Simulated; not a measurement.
CH4BN, SMILES `B[C]N` (charge 0, multiplicity 3).

Cartesian coordinates (Å):
SMILES: B[C]N
```xyz
7

B      1.3024     0.0464     0.3799
C     -0.0326    -0.4965     0.0441
N     -1.3026    -0.1386     0.0571
H      1.3575     1.1714     0.8132
H      2.2954    -0.6002     0.2301
H     -2.0318    -0.7605    -0.2498
H     -1.5883     0.7780     0.3776
```
Charge 0, spin multiplicity 3.

Give the CASSCF energy and the corrected energy for the program with frozen-core SC-NEVPT2@CASSCF(2e,2o)/cc-pVTZ // PBE0-D3(BJ)/def2-TZVP.


```json
{
 "CASSCF energy": "-119.2752 Ha",
 "corrected_energy": "-119.7111 Ha"
}
```
